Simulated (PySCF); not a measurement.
States of one metal complex from SC-NEVPT2 in the d shell, PySCF, above the ground state:

```csv
2S+1,degeneracy,energy / cm⁻¹,f (electric dipole)
4,2,0,–
4,1,10,6.4e-08
4,1,584,0
4,1,727,0
4,2,2393,1.2e-05
2,2,9782,–
2,1,10960,–
4,1,11305,2.0e-05
2,1,11754,–
2,2,12103,–
2,2,12944,–
2,2,13070,–
```

Question: Which of these complexes, all computed at model or optimised geometries, gave the data?
A. [Cr(NCH)4]3+ (d3, tetrahedral)
B. [V(NCH)3]2+ (d3, trigonal planar)
C. [V(H2O)6]2+ (d3, octahedral)
D. Co(OH)2 (d7, linear)

Answer: B. [V(NCH)3]2+ (d3, trigonal planar) has 4E', then 4A2' at 10, 4A1'' at 584 cm⁻¹ (NEVPT2). The others: Co(OH)2 (d7, linear) has 4Ag, then 4Bg at 7, 4Bg at 902 cm⁻¹ (NEVPT2); [V(H2O)6]2+ (d3, octahedral) has 4Ag, then 4Tg at 11921, 2Eg at 14410 cm⁻¹ (NEVPT2); [Cr(NCH)4]3+ (d3, tetrahedral) has 4T1, then 2E at 6932, 4T2 at 8818 cm⁻¹ (NEVPT2).

On [V(NCH)3]2+: The geometry is a model, and the complex may not exist in this form. The ground state is orbitally degenerate in this regular structure, which would distort (Jahn–Teller). 4A2' (10 cm⁻¹) lies within 300 cm⁻¹ of 4E' at NEVPT2 level, inside the method's error: their order is undecided.

Timing: 4 timed runs behind this (inputs of 5 to 19 atoms) needed 3.7 to 26 s of wall time each, on one thread of various Arm Neoverse and Intel Xeon processors. The hosts were shared, so the times are rough.
